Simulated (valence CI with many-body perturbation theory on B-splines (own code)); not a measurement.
## Valence orbitals of Hs26+

Computed by configuration interaction combined with many-body perturbation theory (CI+MBPT): four valence electrons over a frozen Dirac-Fock core [Xe] 4f14 5d10, a basis of 7 s, 7 p, 7 d, 7 f, 4 g, 2 h functions for each j, with the one-electron correlation potential Σ1, the two-electron term Σ2, the three-electron term Σ3, Breit, model QED; selected CI, second order for the rest, scaled by the run's own slope (own B-spline code, finite nucleus).

No measured spectrum was set against this ion. As an estimate, large intervals hold to a few tenths of a per cent, small ones and those within an open d or f shell to about a per cent. The start configuration was taken from a lighter ion of the sequence.

These are the spectroscopic orbitals of the CI (the correlating ones are not listed), shaped by the core and the other valence electrons. h is the expectation value of the core's Dirac-Fock operator, without the valence repulsion; Σ1 is computed up to l = 3 at one energy for each symmetry, that of its lowest orbital but kept below the first core excitation, so for empty shells it is not the orbital's own correlation shift; Breit and QED include the response of the core.

| Orbital | h (hartree) | Σ1 (cm⁻¹) | Breit (cm⁻¹) | QED (cm⁻¹) | ⟨r⟩ (bohr) |
| --- | --- | --- | --- | --- | --- |
| 6s1/2 | -27.495 | -26732 | 5568 | 4614 | 0.8629 |
| 7s1/2 | -17.417 | -8818 | 2790 | 2278 | 1.358 |
| 8s1/2 | -12.082 | -4199 | 1519 | 1259 | 1.971 |
| 6p1/2 | -25.793 | -27588 | 8589 | 804 | 0.8906 |
| 7p1/2 | -16.525 | -8976 | 4239 | 394 | 1.408 |
| 8p1/2 | -11.559 | -4368 | 2341 | 226 | 2.035 |
| 6p3/2 | -23.269 | -22970 | 3273 | 837 | 0.9942 |
| 7p3/2 | -15.247 | -8154 | 1721 | 439 | 1.530 |
| 8p3/2 | -10.81 | -4079 | 1214 | 258 | 2.179 |
| 6d3/2 | -20.716 | -17349 | 2478 | -216 | 1.062 |
| 7d3/2 | -13.853 | -7048 | 1349 | -113 | 1.632 |
| 8d3/2 | -9.9649 | -3767 | 821 | -67.3 | 2.312 |
| 6d5/2 | -20.286 | -15762 | 1484 | -54.9 | 1.087 |
| 7d5/2 | -13.623 | -6584 | 822 | -26.8 | 1.662 |
| 8d5/2 | -9.825 | -3559 | 522 | -15.5 | 2.346 |
| 5f5/2 | -27.908 | -24454 | 781 | -730 | 0.6498 |
| 6f5/2 | -17.184 | -11464 | 513 | -261 | 1.189 |
| 5f7/2 | -27.654 | -23203 | -523 | -531 | 0.6588 |
| 6f7/2 | -17.066 | -11318 | -5.4 | -183 | 1.198 |
| 5g7/2 | -20.64 |  | -1132 | -302 | 0.7372 |
| 5g9/2 | -20.614 |  | -1568 | -261 | 0.7401 |

Among the shells of the start configuration 5f2 6s2, Σ1 is largest in size for 6s1/2, where it is 0.44 % of h.

Lowest root of each symmetry, sizes in configuration state functions:

| J | Parity | Roots | Reference | Variational | Second order | Change by selected CI (cm⁻¹) | Change by second order (cm⁻¹) |
| --- | --- | --- | --- | --- | --- | --- | --- |
| 0 | even | 7 | 37 | 10047 | 70908 | -10381 | -7 |
| 1 | even | 8 | 74 | 19225 | 172475 | -6328 | -5 |
| 2 | even | 19 | 125 | 30646 | 328001 | -8824 | -24 |
| 3 | even | 15 | 124 | 28034 | 408664 | -8405 | -82 |
| 4 | even | 21 | 132 | 28934 | 437419 | -8073 | -56 |
| 5 | even | 15 | 102 | 26495 | 334490 | -7742 | -78 |
| 6 | even | 15 | 82 | 28141 | 345228 | -6641 | -23 |
| 7 | even | 7 | 47 | 17263 | 152081 | -5504 | -6 |
| 8 | even | 7 | 29 | 13811 | 150469 | -5597 | -6 |
| 9 | even | 2 | 9 | 8006 | 92264 | -5395 | -6 |
| 10 | even | 2 | 3 | 5438 | 62958 | -5646 | -5 |
| 0 | odd | 3 | 25 | 9083 | 72491 | -8272 | -6 |
| 1 | odd | 9 | 71 | 25135 | 213360 | -7711 | -6 |
| 2 | odd | 14 | 104 | 31989 | 311510 | -8313 | -10 |
| 3 | odd | 15 | 119 | 31997 | 412966 | -8836 | -22 |
| 4 | odd | 15 | 115 | 31999 | 423536 | -6011 | -18 |
| 5 | odd | 13 | 96 | 31999 | 412027 | -7204 | -15 |
| 6 | odd | 8 | 69 | 27940 | 309976 | -6240 | -9 |
| 7 | odd | 6 | 44 | 22133 | 265735 | -6616 | -10 |
| 8 | odd | 4 | 25 | 15755 | 194040 | -7132 | -11 |
| 9 | odd | 1 | 12 | 7725 | 112311 | -7636 | -12 |

Run time: the calculation behind this took 4.9 min of wall time on one thread of Intel Xeon at 2.3 GHz. The host was shared with other jobs, which can slow a run.
